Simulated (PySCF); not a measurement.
C7H9B.
SMILES: `Bc1ccccc1C`

Computed with PySCF at B3LYP/def2-SVPD, non-relativistic, on one gas-phase PBE0-D3(BJ)/def2-SVP geometry that isn't relaxed in the solvent. The solvent is an IEF-PCM continuum (Bondi radii, 1.10 Å for H, scaled by 1.2), and excitations are vertical TDDFT with non-equilibrium linear response and a frozen core. Only the electrostatic response of the medium enters.

```json
{"run": "gas", "E − E(gas) (kcal/mol)": "0.00", "HOMO (eV)": "-7.03", "HOMO–LUMO gap (eV)": "4.81", "dipole (D)": "1.60", "lowest singlet (eV)": "4.14", "static polarisability (au)": "98.7"}
{"run": "P", "E − E(gas) (kcal/mol)": "-1.53", "HOMO (eV)": "-6.97", "HOMO–LUMO gap (eV)": "4.76", "dipole (D)": "1.99", "lowest singlet (eV)": "4.07", "static polarisability (au)": "126.9"}
{"run": "Q", "E − E(gas) (kcal/mol)": "-2.16", "HOMO (eV)": "-6.98", "HOMO–LUMO gap (eV)": "4.75", "dipole (D)": "2.16", "lowest singlet (eV)": "4.06", "static polarisability (au)": "140.2"}
```

Task: The runs were made in chloroform and methanol. Which run belongs to which solvent?

Result: P = chloroform, Q = methanol. The dielectric constants are 4.711 (chloroform), 32.61 (methanol), and the energy falls further as ε rises. The optical constants n² used for the excitations are 2.09, 1.77 in the same order. In this model the ground state sees the solvent through ε alone.

Task: How constant is the ratio of the lowering to (ε − 1)/(2ε + 1)?

Result: 
| solvent | (ε − 1)/(2ε + 1) | E − E(gas) (kcal/mol) | ratio (kcal/mol) | polarisation term (kcal/mol) |
| --- | --- | --- | --- | --- |
| chloroform | 0.356 | -1.53 | -4.3 | -1.69 |
| methanol | 0.477 | -2.16 | -4.5 | -2.49 |

The ratio changes by +5.4 % in size from chloroform to methanol. The polarisation term is half the interaction of the solute with the induced surface charges.

Hardware: Arm Neoverse V2, one thread, shared host. Cost: 41 s of wall time. This is the whole response run at B3LYP/def2-SVPD in methanol, SCF included.
